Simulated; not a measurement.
Spin polarisation of the 5f3 shell in U3+. Start: [Rn] 5f(up 1.5, down 1.5); electrons of 5f are moved from spin down to spin up, other shells keep equal spins. Calculated with a radial shooting solver on a logarithmic mesh with Libxc functionals: non-relativistic Kohn-Sham, PBE, spin-polarised, spherical densities, point nucleus.

moment (Bohr magnetons)  E - E(0) (eV)  e(5f up) (eV)  e(5f down) (eV)  6p down minus up (eV)  6s down minus up (eV)
0                                0.000        -31.671          -31.671                  0.000                 0.000
0.75                            -0.086        -31.894          -31.434                  0.280                  0.345
1.5                             -0.345        -32.104          -31.183                  0.560                  0.690
2.25                            -0.777        -32.299          -30.918                  0.841                  1.037
3                               -1.382        -32.482          -30.637                  1.124                  1.386

At moment 3 the spin-polarisation energy is -1.382 eV and the 5f exchange splitting 1.844 eV, that is 0.615 eV per Bohr magneton; E = -I m^2/4 would give I = 0.614 eV.

Timing: 5 timed runs behind this took 0.34 to 0.35 s of wall time each (median 0.35 s), on one thread (processor not recorded).
